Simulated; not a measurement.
Reaction (substitution at a C–Si bond): `[SiH3]/C=[CH]/[GeH3]` + H₂S → `S/C=[CH]\[GeH3]` + SiH₄

Calculated with an electronic-structure code (gas phase, PBE0-D4/def2-TZVP geometries, no zero-point term in ΔE). CCSD(T)/CBS adds triple-zeta CCSD(T) − MP2 to the extrapolated MP2 energy (def2 sets, frozen cores). This one scheme is used for every species. Double bonds are as drawn, so ΔE can hold a change between cis and trans. Functionals use def2-TZVPP. For Ge outer-core shells are correlated without core-valence functions, which leaves a few kJ/mol of doubt a bond. Scalar relativity is left out up to krypton. Each species was taken in one conformer, which may not be the lowest.

```
   level  ΔE (kJ/mol)
PBE-QIDH         34.9
    PBE0         32.3
```

Problem. What does CCSD(T)/CBS give? (Best estimate.)

Solution. The program gave: +37.7 kJ/mol. The listed levels differ from it by -2.8, -5.4 kJ/mol.

Largest T1 diagnostic among the species: 0.012.

In def2-TZVPP, CCSD(T) changes the Hartree–Fock value by −7.0 kJ/mol (the triples alone add −2.6 kJ/mol) and MP2 changes it by −10.6 kJ/mol. From BLYP to BHLYP (50 % exact exchange), in def2-TZVPP and without D4, ΔE moves by +7.9 kJ/mol.

CCSD(T)/CBS has its own doubt, a few kJ/mol and more with outer-core shells, so smaller differences from it don't rank the levels.

Wall-clock times of runs on species here (3 to 12 atoms): PBE0-D4/def2-TZVPP single point (4 runs), 0.25 to 2.6 s each; PBE0-D4/def2-TZVP vibrational analysis (4 runs), 2.9 s to 2 min each. They ran on 2 to 4 threads of Intel Xeon Platinum 8559C or Intel Xeon at 2.8 GHz (where recorded). Some hosts were shared, so the times are rough. The program was a development build.
